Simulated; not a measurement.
All-electron atom: the polonium ion Po+ in [Xe] 4f14 5d9.5 6s2 6p3.5 (fractional occupations, a model configuration).

All-electron calculation, Dirac Kohn-Sham, PBE, spin-unpolarised, spherical densities, finite nucleus; open shells fill j = l - 1/2 first; Fermi nuclear charge, rms radius 5.5628 fm. Program: a radial shooting solver on a logarithmic mesh with Libxc functionals.

Energy parts (hartree):
part                       energy
total                 -22239.6067
kinetic                26095.9372
electron-nucleus      -56421.9374
Hartree                 8492.9876
exchange-correlation    -406.5941

Orbitals (lengths in bohr, moments of r in powers of bohr; r(90%) holds 90 % of the orbital's charge):
| orbital | occ. | eigenvalue (hartree) | <r^4> | r(90%) | <1/r> |
|---|---|---|---|---|---|
| 1s1/2 | 2 | -3419.377 | 3.139e-07 | 0.0285 | 105.1 |
| 2s1/2 | 2 | -616.9543 | 0.00004450 | 0.102 | 26.11 |
| 2p1/2 | 2 | -593.3571 | 0.00002605 | 0.0887 | 26.08 |
| 2p3/2 | 4 | -503.0976 | 0.00004326 | 0.101 | 20.52 |
| 3s1/2 | 2 | -150.0247 | 0.001600 | 0.248 | 9.569 |
| 3p1/2 | 2 | -139.2779 | 0.001378 | 0.239 | 9.483 |
| 3p3/2 | 4 | -118.9993 | 0.002000 | 0.263 | 8.026 |
| 3d3/2 | 4 | -101.3349 | 0.001301 | 0.237 | 7.927 |
| 3d5/2 | 6 | -97.05202 | 0.001452 | 0.243 | 7.608 |
| 4s1/2 | 2 | -35.19726 | 0.03446 | 0.530 | 4.074 |
| 4p1/2 | 2 | -30.48898 | 0.03604 | 0.538 | 3.965 |
| 4p3/2 | 4 | -25.45803 | 0.05123 | 0.587 | 3.462 |
| 4d3/2 | 4 | -17.78581 | 0.05785 | 0.607 | 3.269 |
| 4d5/2 | 6 | -16.84685 | 0.06412 | 0.623 | 3.157 |
| 4f5/2 | 6 | -6.86923 | 0.08894 | 0.672 | 2.837 |
| 5s1/2 | 2 | -6.68743 | 0.7676 | 1.15 | 1.720 |
| 4f7/2 | 8 | -6.64947 | 0.09396 | 0.681 | 2.794 |
| 5p1/2 | 2 | -5.02556 | 1.004 | 1.23 | 1.602 |
| 5p3/2 | 4 | -4.02361 | 1.482 | 1.36 | 1.418 |
| 5d3/2 | 4 | -1.66904 | 3.658 | 1.70 | 1.153 |
| 5d5/2 | 5.5 | -1.53997 | 4.204 | 1.76 | 1.112 |
| 6s1/2 | 2 | -0.93763 | 30.08 | 2.88 | 0.6488 |
| 6p1/2 | 2 | -0.56802 | 63.99 | 3.49 | 0.5400 |
| 6p3/2 | 1.5 | -0.46006 | 103.8 | 3.94 | 0.4728 |

The highest occupied level is 6p3/2 at -12.519 eV. Summed over all electrons, <r^2> = 62.91 bohr^2, which gives a Langevin (diamagnetic) susceptibility term of -49.8 x 10^-6 cm^3/mol. The electron density at the nucleus is 3.216e+06 e/bohr^3. The density falls to 0.001 e/bohr^3 at r = 4.32 bohr.

Run time: the calculation behind this took 0.18 s on one thread (processor not recorded).
